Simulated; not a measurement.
All-electron atom: Pu34+ in [Kr] 4d10 4f14 (the NIST ground configuration). Method: Dirac Kohn-Sham, exchange-only PBE, spin-unpolarised, spherical densities, finite nucleus; Fermi nuclear charge, rms radius 5.8948 fm; computed with a radial shooting solver on a logarithmic mesh with Libxc functionals.

Normalised radial functions P(r) = r R(r) (large component), r in bohr:

```
   r/bohr * 4s1/2, o 4f7/2 (the largest magnitude, 2.16, reaches the edge; | marks zero, & curves that meet)
0.0007654                             o  *
0.0008699                             o   *
0.0009808                             o   *
 0.001106                             o   *
 0.001247                             o    *
 0.001406                             o    *
 0.001585                             o    *
 0.001802                             o     *
 0.002031                             o     *
  0.00229                             o     *
 0.002582                             o     *
 0.002911                             o      *
 0.003283                             o      *
 0.003731                             o      *
 0.004207                             o      *
 0.004743                             o      *
 0.005348                             o      *
 0.006029                             o      *
 0.006798                             o      *
 0.007665                             o      *
 0.008711                             o     *
 0.009822                             o    *
  0.01107                             o   *
  0.01249                             o *
  0.01408                             o*
  0.01587                            *o
  0.01804                          *  o
  0.02034                        *    o
  0.02293                      *      o
  0.02586                    *        o
  0.02916                   *         o
  0.03287                  *          o
  0.03736                  *          o
  0.04212                   *         |o
   0.0475                     *       |o
  0.05355                        *    |o
  0.06038                            *| o
  0.06808                             |  &
  0.07737                             |   o    *
  0.08724                             |    o       *
  0.09836                             |      o       *
   0.1109                             |        o      *
    0.125                             |          o  *
    0.141                             |         *  o
    0.159                             |  *            o
   0.1807                        *    |                  o
   0.2037               *             |                    o
   0.2297        *                    |                     o
    0.259    *                        |                      o
    0.292  *                          |                      o
   0.3292   *                         |                     o
   0.3741       *                     |                   o
   0.4218            *                |                o
   0.4756                 *           |             o
   0.5363                      *      |          o
   0.6046                         *   |       o
   0.6817                           * |    o
   0.7748                            *|  o
   0.8736                             * o
    0.985                             *o
    1.111                             &
```

4s1/2: eigenvalue -2501.8 eV, 3 radial nodes at r = 0.0149, 0.0623, 0.167 bohr, <r> = 0.306 bohr, 90 % of the charge inside 0.438 bohr. 4f7/2: eigenvalue -1399.1 eV, 0 radial nodes, <r> = 0.327 bohr, 90 % of the charge inside 0.499 bohr.

The run behind this took 0.15 s on one thread (processor not recorded).
